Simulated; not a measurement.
`CC[Si](F)(F)F` → `CCF` + `F[Si]F`  (silylene loss)

Calculated with an electronic-structure code (gas phase, PBE0-D4/def2-TZVP geometries, no zero-point term in ΔE). CBS: MP2 limit from def2 TZ/QZ plus the TZ coupled-cluster correction, frozen cores. This one scheme is used for every species. Functionals use def2-TZVPP. B3LYP here is the variant with VWN-RPA as its local correlation; programs differ in this. Each species was taken in one conformer, which may not be the lowest.

`CC[Si](F)(F)F`:

Cartesian coordinates in Å:
```
C -0.706 -1.243 -0.025
C -0.408 0.136 0.566
Si 0.903 1.055 -0.331
F 2.274 0.270 -0.328
F 1.176 2.472 0.311
F 0.518 1.296 -1.845
H -1.490 -1.748 0.542
H 0.179 -1.883 -0.009
H -1.042 -1.169 -1.061
H -1.308 0.760 0.569
H -0.097 0.052 1.613
```

`CCF`:

Z-matrix (Å, degrees):
```
C
C 1 1.504
H 1 1.092 2 110.8
H 1 1.093 2 109.9 3 119.7
H 1 1.091 2 110.8 3 -120.6
F 2 1.386 1 110.1 3 60.3
H 2 1.094 1 111.6 3 179.4
H 2 1.094 1 111.6 3 -58.8
```

`F[Si]F`:

```xyz
3

F     0.630    0.955    0.571
Si   -0.641    0.222   -0.070
F     0.011   -1.176   -0.501
```

```tsv
level	ΔE (eV)
r2SCAN-D4	4.14
ωB97M-V	3.84
PBE-QIDH	4.17
B3LYP	3.64
```

(1) What does CCSD(T)/CBS give? (Best estimate.)

Largest T1 diagnostic among the species: 0.015.

Answers

(1) Computed: +4.03 eV. The listed levels differ from it by 0.11, -0.19, 0.14, -0.39 eV.

From BLYP to BHLYP (50 % exact exchange), in def2-TZVPP and without D4, ΔE moves by +0.58 eV. Leaving LDA and LC-ωPBE aside and taking each functional with its dispersion term where it has one, the values, not all of them listed here, spread over 0.67 eV, from BLYP-D4 to r2SCAN0-D4. LDA lies +0.39 eV from PBE without D4. At CCSD(T), def2-SVP lies −0.41 eV from the extrapolated value and def2-TZVPP −0.07 eV.

CCSD(T)/CBS has its own doubt, a few kJ/mol and more with outer-core shells, so smaller differences from it don't rank the levels.

Wall-clock times of runs on species here (3 to 11 atoms): CCSD(T)/def2-SVP single point (3 runs), 0.3 to 5 s each; PBE0-D4/def2-TZVPP single point (3 runs), 0.65 to 2.1 s each; r2SCAN-D4/def2-TZVPP single point (3 runs), 2 to 3 s each; B97M-V/def2-TZVPP single point (3 runs), 2.1 to 5.5 s each; CCSD(T)/def2-TZVPP single point (3 runs), 1.9 s to 2.6 min each; PBE0-D4/def2-TZVP vibrational analysis (3 runs), 4.3 s to 2.1 min each. They ran on 2 to 4 threads of Intel Xeon Platinum 8488C (where recorded). Some hosts were shared, so the times are rough. The program was a development build.
